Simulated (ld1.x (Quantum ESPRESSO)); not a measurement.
PBE RRKJ dataset for As, scalar-relativistic all-electron reference.

arsenic (As), norm-conserving RRKJ (Kleinman–Bylander form), made with ld1.x (Quantum ESPRESSO) 7.5 (PBE, scalar-relativistic). Core [Ar] 3d10, reference 4s2 4p2 (charge +1). Waves: 4s (bound): rc 1.25 bohr; 4p (bound): rc 1.40 bohr. Local part: all-electron potential smoothed inside 1.15 bohr (lloc = -2). Core correction: none.

Question: Is a potential produced?

Answer: No. ld1.x (Quantum ESPRESSO) 7.5 stopped with "compute_chi: n is too large": the Bessel-function wave could not be built (negative determinant in compute_phi), and the routine for χ then failed on it.

Time and hardware: the run behind this lasted 0.09 s of wall time on one thread (processor not recorded).
